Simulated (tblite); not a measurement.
Parent: `[SiH3:1][O:2][SiH2:3][SiH2:4][c:5]1[cH:6][cH:7][cH:8][s:9]1` with Si1–O2–Si3–Si4 -6°, O2–Si3–Si4–C5 22°, Si3–Si4–C5–C6 -99°, C4H10OSSi3.

Structures optimised with GFN2-xTB, isolated species. One conformer each, not checked by frequencies here.

```json
{"coordinate of the parent": "Si1–O2", "value": "1.617 Å"}
{"coordinate of the parent": "O2–Si3", "value": "1.626 Å"}
{"coordinate of the parent": "Si3–Si4", "value": "2.313 Å"}
{"coordinate of the parent": "Si4–C5", "value": "1.880 Å"}
{"coordinate of the parent": "C5–C6", "value": "1.365 Å"}
{"coordinate of the parent": "C6–C7", "value": "1.411 Å"}
{"coordinate of the parent": "C7–C8", "value": "1.357 Å"}
{"coordinate of the parent": "C8–S9", "value": "1.718 Å"}
{"coordinate of the parent": "C5–S9", "value": "1.736 Å"}
{"coordinate of the parent": "Si1–O2–Si3", "value": "162.7°"}
{"coordinate of the parent": "O2–Si3–Si4", "value": "108.2°"}
{"coordinate of the parent": "Si3–Si4–C5", "value": "109.0°"}
{"coordinate of the parent": "Si4–C5–C6", "value": "129.3°"}
{"coordinate of the parent": "Si4–C5–S9", "value": "120.3°"}
{"coordinate of the parent": "C6–C5–S9", "value": "110.0°"}
{"coordinate of the parent": "C5–C6–C7", "value": "114.0°"}
{"coordinate of the parent": "C6–C7–C8", "value": "112.3°"}
{"coordinate of the parent": "C7–C8–S9", "value": "111.9°"}
{"coordinate of the parent": "C5–S9–C8", "value": "91.8°"}
```

How does the shared frame change in `[CH3:1][O:2][SiH2:3][SiH2:4][c:5]1[cH:6][cH:7][cH:8][s:9]1` with C1–O2–Si3–Si4 -179°, O2–Si3–Si4–C5 179°, Si3–Si4–C5–C6 -105°, C5H10OSSi2? Atoms pair as O2 = O2, Si3 = Si3, Si4 = Si4, C5 = C5, C6 = C6, C7 = C7, C8 = C8, S9 = S9 (parent first).

```csv
parent,relative,value in the relative,change
O2–Si3,O2–Si3,1.625 Å,-0.001
Si3–Si4,Si3–Si4,2.299 Å,-0.014
Si4–C5,Si4–C5,1.876 Å,-0.004
C5–C6,C5–C6,1.363 Å,-0.002
C6–C7,C6–C7,1.412 Å,+0.001
C7–C8,C7–C8,1.357 Å,0.000
C8–S9,C8–S9,1.719 Å,+0.001
C5–S9,C5–S9,1.736 Å,0.000
O2–Si3–Si4,O2–Si3–Si4,99.1°,-9.1
Si3–Si4–C5,Si3–Si4–C5,107.9°,-1.1
Si4–C5–C6,Si4–C5–C6,129.9°,+0.6
Si4–C5–S9,Si4–C5–S9,120.1°,-0.2
C6–C5–S9,C6–C5–S9,110.0°,0.0
C5–C6–C7,C5–C6–C7,114.1°,+0.1
C6–C7–C8,C6–C7–C8,112.3°,0.0
C7–C8–S9,C7–C8–S9,111.8°,-0.1
C5–S9–C8,C5–S9–C8,91.9°,+0.1
```

Of the parent's bonds, Si3–Si4 changes most (-0.014 Å). Bonds of the relative outside the shared frame: C1–O2 1.393 Å. Point group C1 → C1.

How does the shared frame change in `[SiH3:1][S:2][SiH2:3][SiH2:4][c:5]1[cH:6][cH:7][cH:8][s:9]1` with Si1–S2–Si3–Si4 180°, S2–Si3–Si4–C5 180°, Si3–Si4–C5–C6 -6°, C4H10S2Si3? Atoms pair as Si3 = Si3, Si4 = Si4, C5 = C5, C6 = C6, C7 = C7, C8 = C8, S9 = S9 (parent first).

```csv
parent,relative,value in the relative,change
Si3–Si4,Si3–Si4,2.308 Å,-0.005
Si4–C5,Si4–C5,1.875 Å,-0.005
C5–C6,C5–C6,1.365 Å,0.000
C6–C7,C6–C7,1.411 Å,0.000
C7–C8,C7–C8,1.358 Å,+0.001
C8–S9,C8–S9,1.717 Å,-0.001
C5–S9,C5–S9,1.734 Å,-0.002
Si3–Si4–C5,Si3–Si4–C5,106.4°,-2.6
Si4–C5–C6,Si4–C5–C6,129.7°,+0.4
Si4–C5–S9,Si4–C5–S9,120.2°,-0.1
C6–C5–S9,C6–C5–S9,110.1°,+0.1
C5–C6–C7,C5–C6–C7,114.0°,0.0
C6–C7–C8,C6–C7–C8,112.2°,-0.1
C7–C8–S9,C7–C8–S9,111.9°,0.0
C5–S9–C8,C5–S9–C8,91.8°,0.0
```

Of the parent's bonds, Si3–Si4 and Si4–C5 change most and about equally (-0.005 Å). Bonds of the relative outside the shared frame: Si1–S2 2.137, S2–Si3 2.159 Å.

These are computed values.

Run times: 3 timed runs behind this (GFN2-xTB geometry optimisation; inputs of 19 atoms) needed 1.4 to 4.2 s of wall time each, on one thread of Arm Neoverse N1 or Arm Neoverse V2. The hosts were shared with other jobs, which can slow a run.
